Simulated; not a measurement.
Molecule: sum formula GeOF (charge 0, doublet). It need not be the lowest isomer of its formula. SMILES: [F][Ge]=[O]

Atoms: Ge1, O2, F3. Bonds: Ge1-O2, Ge1-F3.

Optimised bond lengths (Å) and angles (degrees) at several levels: HF/def2-TZVP with the program; SVWN5/def2-TZVP with the program; r2SCAN/def2-TZVP with the program; PBE0/def2-TZVP with the program; wB97X-V/def2-TZVP with the program.

```csv
coordinate,HF/def2-TZVP,SVWN5/def2-TZVP,r2SCAN/def2-TZVP,PBE0/def2-TZVP,wB97X-V/def2-TZVP
Ge1-O2,1.782,1.655,(withheld),1.672,1.675
Ge1-F3,1.720,1.742,(withheld),1.740,1.740
O2-Ge1-F3,94.6,121.1,(withheld),117.0,115.9
```

**Question.** What belongs in the gaps?

**Answer.** 
- Ge1-O2, r2SCAN/def2-TZVP: 1.670
- Ge1-F3, r2SCAN/def2-TZVP: 1.743
- O2-Ge1-F3, r2SCAN/def2-TZVP: 117.9
